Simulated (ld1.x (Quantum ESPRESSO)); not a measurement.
**PBEsol PAW dataset for Tb, non-relativistic all-electron reference.**

- Element: Tb
- Generator: ld1.x (Quantum ESPRESSO) 7.5
- Type: PAW
- Functional: PBEsol
- Relativity: non-relativistic
- Frozen core: [Xe] 4f8
- Valence charge: 3
- Reference configuration: 5d1 6s1.5 6p0 (charge +0.5)
- Partial waves: 6s (bound): rcut 2.25, rcutus 2.95 bohr; 6s channel at 0.65 Ry: rcut 2.25, rcutus 2.95 bohr; 6p (bound, empty): rcut 3.65, rcutus 4.60 bohr; 6p channel at 0.3 Ry: rcut 3.65, rcutus 4.60 bohr; 5d (bound): rcut 2.10, rcutus 2.90 bohr; 5d channel at 3.05 Ry: rcut 2.10, rcutus 2.90 bohr
- Local potential: all-electron potential smoothed inside 2.90 bohr (lloc = -1)
- Core correction: Bessel-smoothed model core inside 1.45 bohr
- Augmentation charge: BESSEL, radius 1.95 bohr

All-electron outer shells of the reference configuration (PBEsol, non-relativistic, ld1.x):

```tsv
shell	level (eV)	outermost node (bohr)	outermost maximum (bohr)
5p	-30.01	0.71	1.37
4f	-16.50	–	0.54
6s	-6.24	1.68	3.49
5d	-6.02	0.77	1.87
6p	-3.52	1.93	4.32
```

(1) Is a potential produced?

Results:

(1) No. ld1.x (Quantum ESPRESSO) 7.5 stopped with "run_pseudo: Errors in PS-KS equation": the pseudo-atom solver did not find the valence states with the expected number of nodes, which is the usual sign of a ghost state. Before that it printed "Warning: n=1, l=0 expected 0 nodes, found 1".

Time and hardware: the calculation behind this lasted 0.41 s of wall time on one thread (processor not recorded).
